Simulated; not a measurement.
Series SiClX3: PBE0-D4/def2-SVP single points on relaxed structures, gas phase. Binding counts from free atoms in the multiplicity of their measured ground term, without zero-point energy. The structures are stationary points that may keep the symmetry of their start.

Question: Estimate the order by gap (eV), lowest first.
A. SiClEt3 (C6H15ClSi) (singlet)
B. SiCl(vinyl)3 (C6H9ClSi) (singlet)
C. SiCl(NHMe)3 (C3H12ClN3Si) (singlet)

Answer: B (7.01), C (8.13), A (9.36).

In full:

| species | atoms | state | geometry | HOMO (eV) | LUMO (eV) | gap (eV) | binding per atom (eV) | point group (within 0.1 Å) |
| --- | --- | --- | --- | --- | --- | --- | --- | --- |
| SiCl(vinyl)3 (C6H9ClSi) | 17 | singlet | PBE-D4/def2-SVP | -7.67 | -0.66 | 7.01 | 4.38 | C3v |
| SiCl(NHMe)3 (C3H12ClN3Si) | 20 | singlet | r2SCAN-D4/def2-SVP | -6.64 | 1.49 | 8.13 | 3.91 | – |
| SiClEt3 (C6H15ClSi) | 23 | singlet | r2SCAN-D4/def2-SVP | -7.87 | 1.49 | 9.36 | 4.07 | C3 |

The gap (eV) runs from 7.01 (SiCl(vinyl)3) to 9.36 (SiClEt3).

Cost: 9 of the runs behind this (inputs of 17 to 23 atoms) took 1.9 to 71 s of wall time each (median 8.5 s), on 4 threads of various Intel Xeon processors. The hosts were shared, and the program was a development build.
